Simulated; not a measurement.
All-electron atom: Fr- in [Rn] 7s2. Calculated with a radial shooting solver on a logarithmic mesh with Libxc functionals: scalar-relativistic Kohn-Sham, PBE, spin-polarised, spherical densities, point nucleus; hard spherical wall at 20 bohr.

Local quantities along the radius. ELF = 1/(1 + alpha^2) is the electron localisation function; alpha = (tau - tau_W)/tau_unif compares the Pauli kinetic energy density with that of the uniform gas (summed over spins). tau is taken from the large components.

| r (bohr) | ELF | alpha |
|---|---|---|
| 0.0006808 | 1.000 | 0.01917 |
| 0.0009451 | 1.000 | 0.02111 |
| 0.001322 | 0.999 | 0.02418 |
| 0.001836 | 0.999 | 0.02897 |
| 0.002569 | 0.999 | 0.03721 |
| 0.003566 | 0.997 | 0.05165 |
| 0.00499 | 0.994 | 0.08086 |
| 0.006927 | 0.980 | 0.1439 |
| 0.009694 | 0.915 | 0.3053 |
| 0.01346 | 0.669 | 0.7033 |
| 0.01883 | 0.361 | 1.331 |
| 0.02614 | 0.411 | 1.198 |
| 0.03658 | 0.686 | 0.6766 |
| 0.05078 | 0.712 | 0.6358 |
| 0.07106 | 0.406 | 1.210 |
| 0.09864 | 0.462 | 1.079 |
| 0.138 | 0.710 | 0.6392 |
| 0.1916 | 0.391 | 1.249 |
| 0.2681 | 0.484 | 1.032 |
| 0.3722 | 0.711 | 0.6368 |
| 0.5209 | 0.368 | 1.310 |
| 0.7231 | 0.526 | 0.9485 |
| 1.012 | 0.599 | 0.8186 |
| 1.405 | 0.358 | 1.339 |
| 1.965 | 0.645 | 0.7421 |
| 2.728 | 0.615 | 0.7916 |
| 3.818 | 0.143 | 2.453 |
| 5.3 | 0.356 | 1.344 |
| 7.417 | 0.991 | 0.09687 |
| 10.3 | 1.000 | 0.004024 |
| 14.41 | 1.000 | 0.00006958 |

On this mesh the ELF has minima near r = 0.022, 0.083, 0.23, 0.61, 1.4, 4.5 bohr, which separate the shells, and maxima near 0.043 (0.74), 0.14 (0.71), 0.37 (0.71), 0.86 (0.66), 2.3 (0.71).

The calculation behind this took 0.44 s on one thread (processor not recorded).
